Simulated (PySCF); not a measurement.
# Electric field gradients of `[O+]#[C-]->[W](<-[C-]#[O+])(<-[C-]#[O+])(<-[C-]#[O+])(<-[C-]#[O+])<-[C-]#[O+]`, C$_{6}$O$_{6}$W

Geometry:
```tsv
atom	x (Å)	y (Å)	z (Å)
W1	0.003	-0.004	0.002
C2	-0.016	-0.015	2.074
O3	-0.030	-0.021	3.216
C4	0.020	0.008	-2.070
O5	0.029	0.015	-3.212
C6	2.075	0.002	0.020
O7	3.217	0.005	0.031
C8	-2.069	-0.010	-0.018
O9	-3.211	-0.014	-0.031
C10	0.002	2.068	0.012
O11	0.000	3.210	0.018
C12	0.004	-2.077	-0.008
O13	0.006	-3.219	-0.012
```

[PySCF 2.14 with density-fitted X2C routines: field gradients with picture change; PBE0/pcJ-1 (dyall-v2z on W), 2c X2C, spin–orbit coupling included (SNSO), gas phase, Gaussian nuclear model, PBE0-D3(BJ)/def2-SVP geometry]

Quadrupole moments (barn): 17O -0.02558.

Q: Give Vzz, the asymmetry η and eQq/h.

A: 
```csv
nucleus,atoms,Vzz (au),η,eQq/h (MHz)
17O,O3/O5/O7/O9/O11/O13,-0.255,0.00,1.53
```

Time and hardware: the PBE0/pcJ-1 W:dyall-v2z NMR shielding run behind this (13 atoms in its input) took 14 min of wall time on 2 threads of AMD EPYC 7R43, with a peak memory of 4.6 GiB. The host was shared with other jobs, which can slow a run.
